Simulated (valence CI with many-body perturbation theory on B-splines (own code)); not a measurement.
Level structure of Rf LV

Calculated by relativistic CI+MBPT: four valence electrons over a frozen Dirac-Fock core [Kr] 4d10, a basis of 7 s, 7 p, 7 d, 7 f, 4 g, 2 h functions for each j, with the one-electron correlation potential Σ1, the two-electron term Σ2, the three-electron term Σ3, Breit, model QED; selected CI, second order for the rest, scaled by the run's own slope (own B-spline code, finite nucleus).

The last digits are not significant, and no measured levels were compared; by estimate large intervals hold to a few tenths of a per cent, small ones and those within an open d or f shell to about a per cent. The list stops below the first excitations out of the core. The start configuration was taken from a lighter ion of the sequence.

Levels 1 to 45 of 107, with energies above the lowest level, (4f5/2^4) J=4. "Leading %" is the weight of the configuration and term that name the level; weights of strongly mixed levels are sums over their largest components and can fall short. In the jj column 3d3/2^4 stands for four electrons in 3d with j = 3/2. Lifetimes count E1, E2, E3, M1 and M2 decay at the calculated energies, and are blank where another channel may lead or the interval is too uncertain; long ones can be off by a factor of two.

```
No.  Configuration  Term   J  E (eV)  Leading %  Lifetime  Second component               Leading jj
  1            4f4    3H   4   0.000         40                 37 % 4f4 5I           4f5/2^4 (96 %)
  2            4f4    3F   2   6.600         39    25.5 s       17 % 4f4 3D           4f5/2^4 (99 %)
  3            4f4    3P   0  21.020         60    116 ms       27 % 4f4 5D           4f5/2^4 (98 %)
  4            4f4    5I   5  24.699         67   3.61 μs       27 % 4f4 3H     4f5/2^3 4f7/2 (97 %)
  5            4f4    5I   4  28.497         36   4.56 μs       19 % 4f4 3F     4f5/2^3 4f7/2 (95 %)
  6            4f4    5F   1  30.123         58   7.63 μs       35 % 4f4 3D     4f5/2^3 4f7/2 (99 %)
  7            4f4    3K   6  30.684         43    469 μs       27 % 4f4 5I     4f5/2^3 4f7/2 (94 %)
  8            4f4    3L   7  31.640         38    161 ms       34 % 4f4 3K     4f5/2^3 4f7/2 (97 %)
  9            4f4    3G   3  31.946         46   11.1 μs       22 % 4f4 5F     4f5/2^3 4f7/2 (99 %)
 10            4f4    3M   8  32.274         34    995 ms       27 % 4f4 1L     4f5/2^3 4f7/2 (98 %)
 11            4f4    5G   2  32.408         39   8.30 μs       17 % 4f4 3D     4f5/2^3 4f7/2 (99 %)
 12            4f4    5G   3  33.295         37   3.53 μs       32 % 4f4 3F     4f5/2^3 4f7/2 (99 %)
 13            4f4    3P   2  34.907         30   22.6 μs       20 % 4f4 1D     4f5/2^3 4f7/2 (96 %)
 14            4f4    3I   5  37.445         24   42.7 μs       23 % 4f4 3G     4f5/2^3 4f7/2 (96 %)
 15            4f4    3F   4  41.424         29   64.0 μs       25 % 4f4 1G     4f5/2^3 4f7/2 (96 %)
 16            4f4    5D   1  44.473         59   5.40 μs       41 % 4f4 3P     4f5/2^3 4f7/2 (98 %)
 17            4f4    5G   4  47.414         21   33.6 μs       20 % 4f4 3G     4f5/2^3 4f7/2 (88 %)
 18            4f4    3H   6  47.849         30    229 μs       23 % 4f4 1I     4f5/2^3 4f7/2 (94 %)
 19            4f4    3G   5  51.060         26   45.4 μs       24 % 4f4 3H     4f5/2^3 4f7/2 (84 %)
 20            4f4    3F   3  51.323         26   72.6 μs       22 % 4f4 5D     4f5/2^3 4f7/2 (88 %)
 21            4f4    5D   2  51.375         34   32.6 μs       16 % 4f4 3P     4f5/2^3 4f7/2 (85 %)
 22            4f4    5I   6  53.077         61   1.95 μs       26 % 4f4 3K   4f5/2^2 4f7/2^2 (96 %)
 23            4f4    5I   7  56.401         48                 33 % 4f4 3L   4f5/2^2 4f7/2^2 (94 %)
 24            4f4    3M   8  57.873         39   4.15 μs       32 % 4f4 3K   4f5/2^2 4f7/2^2 (96 %)
 25            4f4    3H   4  58.728         26   1.92 μs       21 % 4f4 5F   4f5/2^2 4f7/2^2 (97 %)
 26            4f4    5I   5  59.087         19   2.57 μs       19 % 4f4 3G   4f5/2^2 4f7/2^2 (94 %)
 27            4f4    5F   2  59.806         59   2.38 μs       32 % 4f4 1D   4f5/2^2 4f7/2^2 (98 %)
 28            4f4    3G   3  60.255         44   2.59 μs       27 % 4f4 5F   4f5/2^2 4f7/2^2 (99 %)
 29            4f4    3P   1  61.547         62                 26 % 4f4 5F   4f5/2^2 4f7/2^2 (98 %)
 30            4f4    5S   2  61.936         42   2.91 μs       22 % 4f4 1D   4f5/2^2 4f7/2^2 (94 %)
 31            4f4    3M   9  62.152         73   5.62 μs       27 % 4f4 3L  4f5/2^2 4f7/2^2 (100 %)
 32            4f4    3L   8  62.764         60   11.3 μs       34 % 4f4 1L   4f5/2^2 4f7/2^2 (98 %)
 33            4f4    3F   4  63.238         43   4.05 μs       19 % 4f4 5F   4f5/2^2 4f7/2^2 (97 %)
 34            4f4    3P   0  64.127         90   9.96 μs        9 % 4f4 5D   4f5/2^2 4f7/2^2 (99 %)
 35            4f4    3H   5  64.378         38                 26 % 4f4 3I   4f5/2^2 4f7/2^2 (95 %)
 36            4f4    3I   6  64.503         47   6.48 μs       31 % 4f4 3H   4f5/2^2 4f7/2^2 (98 %)
 37            4f4    3F   2  64.619         38   2.55 μs       29 % 4f4 5G   4f5/2^2 4f7/2^2 (98 %)
 38            4f4    5G   4  65.462         33   2.60 μs       18 % 4f4 1G   4f5/2^2 4f7/2^2 (88 %)
 39            4f4    3D   3  65.846         37   5.74 μs       36 % 4f4 3F   4f5/2^2 4f7/2^2 (94 %)
 40            4f4    3I   7  65.904         37                 31 % 4f4 1K   4f5/2^2 4f7/2^2 (97 %)
 41            4f4    1I   6  66.830         33   7.69 μs       30 % 4f4 3H   4f5/2^2 4f7/2^2 (93 %)
 42            4f4    1N  10  68.267         56   1.06 ms       44 % 4f4 3M   4f5/2^2 4f7/2^2 (98 %)
 43            4f4    3H   4  69.631         39   4.38 μs       28 % 4f4 3F   4f5/2^2 4f7/2^2 (99 %)
 44            4f4    3H   5  70.453         26                 26 % 4f4 3I   4f5/2^2 4f7/2^2 (89 %)
 45            4f4    3K   6  70.609         40   5.18 μs       30 % 4f4 5G   4f5/2^2 4f7/2^2 (95 %)
```

Where two levels of one J and parity lie close, their mixing, g and order are uncertain.

The ionisation energy to 4f3 4I°_9/2 of the next ion comes out as 3140.8 eV. All 107 levels together are meant to be complete up to 300.096 eV.

Time and hardware: the run behind this took 2.3 min on one thread of Intel Xeon at 2.3 GHz. The host was shared, so the time is rough.
